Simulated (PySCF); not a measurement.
This PySCF input asks for the NMR shieldings of Cu(hfac)(C2Me2), C9H7CuF6O2; the geometry comes from PBE0-D3(BJ)/def2-SVP.

```python
import basis_set_exchange as bse
import numpy as np
from pyscf import gto, dft
from pyscf.prop import nmr

atoms = """
Cu   -0.529758   -0.705854    0.102714
O     1.251569   -0.409907   -0.686986
C     1.786340    0.718779   -0.722347
C     3.196083    0.765988   -1.340745
F     3.541336   -0.405878   -1.846891
F     4.096639    1.104164   -0.414488
F     3.256876    1.678888   -2.312493
C     1.277738    1.941252   -0.262561
C     0.027909    2.064504    0.359484
C    -0.357731    3.482992    0.818507
F    -1.589358    3.516847    1.297106
F    -0.277305    4.348507   -0.194877
F     0.476677    3.903126    1.773085
O    -0.813072    1.172555    0.603561
H     1.882448    2.838302   -0.394423
C    -1.081243   -2.604812    0.002012
C    -0.254168   -3.645681   -0.614454
C    -1.990652   -1.971048    0.573252
C    -3.231400   -1.593884    1.255919
H     0.736394   -3.694680   -0.139443
H    -0.740650   -4.628583   -0.519176
H    -0.092944   -3.435792   -1.682075
H    -3.897093   -2.465899    1.347913
H    -3.761828   -0.804225    0.704189
H    -3.022766   -1.205910    2.263818
"""
names = {"Cu": "pcSseg-2", "O": "pcSseg-1", "C": "pcSseg-1", "F": "pcSseg-1", "H": "pcSseg-1"}
basis = {el: gto.basis.parse(bse.get_basis(n, elements=[el], fmt="nwchem")) for el, n in names.items()}
mol = gto.M(atom=atoms, basis=basis, charge=0, verbose=0)
mf = dft.RKS(mol, xc="PBE")
mf.grids.level = 2
mf.grids.alignment = dft.numint.BLKSIZE   # the property module wants whole blocks of grid points
mf.conv_tol = 1e-9
mf.kernel()

calc = nmr.RKS(mf)   # GIAO
sigma = calc.kernel()   # uncoupled for a functional without exact exchange
for i, s in enumerate(sigma):   # ppm
    w = np.linalg.eigvalsh((s + s.T) / 2)
    print("%2d %-2s iso %8.1f  s11 %8.1f  s22 %8.1f  s33 %8.1f" % (i, mol.atom_pure_symbol(i), w.mean(), *w))
```

Task: What are the results?

Result: 
```
 0 Cu iso   -109.9  s11  -1270.1  s22    238.7  s33    701.6
 1 O  iso    -12.9  s11   -308.8  s22   -132.9  s33    403.0
 2 C  iso      1.4  s11    -90.5  s22      4.3  s33     90.5
 3 C  iso     50.9  s11     37.0  s22     48.7  s33     67.1
 4 F  iso    266.2  s11    194.7  s22    280.9  s33    322.9
 5 F  iso    238.4  s11    165.1  s22    228.1  s33    322.1
 6 F  iso    243.0  s11    169.6  s22    231.5  s33    328.0
 7 C  iso     82.9  s11    -12.5  s22    111.2  s33    150.1
 8 C  iso      1.3  s11    -90.6  s22      4.1  s33     90.6
 9 C  iso     50.9  s11     37.0  s22     48.7  s33     67.1
10 F  iso    266.1  s11    194.9  s22    280.8  s33    322.4
11 F  iso    242.3  s11    168.8  s22    230.4  s33    327.6
12 F  iso    238.6  s11    165.1  s22    228.1  s33    322.6
13 O  iso    -12.7  s11   -312.7  s22   -129.8  s33    404.4
14 H  iso     25.3  s11     21.2  s22     22.5  s33     32.1
15 C  iso     87.5  s11     -2.7  s22     61.9  s33    203.2
16 C  iso    170.7  s11    161.4  s22    162.0  s33    188.8
17 C  iso     87.4  s11     -2.7  s22     62.4  s33    202.6
18 C  iso    170.5  s11    160.9  s22    161.6  s33    189.0
19 H  iso     28.8  s11     23.8  s22     27.7  s33     34.9
20 H  iso     28.8  s11     23.2  s22     27.0  s33     36.1
21 H  iso     28.8  s11     24.1  s22     27.4  s33     35.0
22 H  iso     28.7  s11     23.2  s22     26.9  s33     36.1
23 H  iso     28.8  s11     23.8  s22     27.7  s33     35.0
24 H  iso     28.8  s11     24.1  s22     27.4  s33     35.1
```

These numbers come from an equivalent density-fitted implementation of the same equations, which agrees with the script to about 0.01 ppm for H and up to a few tenths of a ppm for heavy atoms, so last digits may differ.

Task: Turn these shieldings into chemical shifts. Scale: 17O (σref 334.63) against H2O; 13C (σref 180.03), 1H (σref 31.20) against TMS; CFCl3 for 19F (σref 144.73) (reference shieldings calculated alike).

Result: Averaging equivalent atoms: O 1/13: 347.4; C 2/8: 178.6; C 3/9: 129.1; C 7: 97.1; C 15/17: 92.6; C 16/18: 9.4; F 4/5/6/10/11/12: -104.4; H 14: 5.94; H 19/20/21/22/23/24: 2.39 ppm. No reference was computed at this level for Cu. Unscaled 19F shifts against computed CFCl3 carry errors that often reach 10 to 50 ppm. Unscaled 17O shifts of doubly bonded oxygen tend to come out too high, by tens of ppm or more. Experimental scales use liquid or dissolved standards, which lie at an offset from isolated H2O (liquid H2O: subtract about 36 ppm).

Size and cost of the density-fitted run: 397 basis functions; peak memory 3.5 GiB.

The PBE/pcSseg-1 Cu:pcSseg-2 NMR shielding run behind this (25 atoms in its input) needed 3 min (wall time) on 2 threads of Intel Xeon Platinum 8488C. The host was shared with other jobs, which can slow a run.
